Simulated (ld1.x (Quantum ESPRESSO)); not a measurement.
europium (Eu): RRKJ pseudisation with LDA (PZ), scalar-relativistic reference atom.

europium (Eu), norm-conserving RRKJ (Kleinman–Bylander form), made with ld1.x (Quantum ESPRESSO) 7.5 (LDA (PZ), scalar-relativistic). Core [Kr] 4d10, reference 4f7 5s2 5p6 5d0 6s2 6p0. Waves: 5s (bound): rc 2.10 bohr; 5d (bound, empty): rc 2.80 bohr; 4f (bound): rc 1.50 bohr; 5p (bound): rc 1.95 bohr. Local part: the p channel. Core correction: a·sin(br)/r model core inside 1.30 bohr. rho0 = 0.01.

Occupied shells without a wave of their own: 6s. They enter only through the test configuration that unscreens the potential, and ld1.x also counts them in the model core charge.

All-electron outer shells of the reference configuration (LDA (PZ), scalar-relativistic, ld1.x):

```csv
shell,level (eV),outermost node (bohr),outermost maximum (bohr)
4p,-257.76,0.30,0.55
4d,-134.70,0.27,0.57
5s,-44.79,0.67,1.23
5p,-23.87,0.72,1.41
6s,-3.77,1.66,3.56
4f,-2.91,–,0.59
5d,-1.72,0.82,2.19
6p,-1.24,2.02,4.93
```

Q: Does this generation succeed?

A: No. ld1.x (Quantum ESPRESSO) 7.5 stopped with "run_pseudo: Errors in PS-KS equation": the pseudo-atom solver did not find the valence states with the expected number of nodes, which is the usual sign of a ghost state. Before that it printed "Warning: n=2, l=0 expected 1 nodes, found 2".

Timing: the calculation behind this lasted 1.4 s of wall time on one thread (processor not recorded).
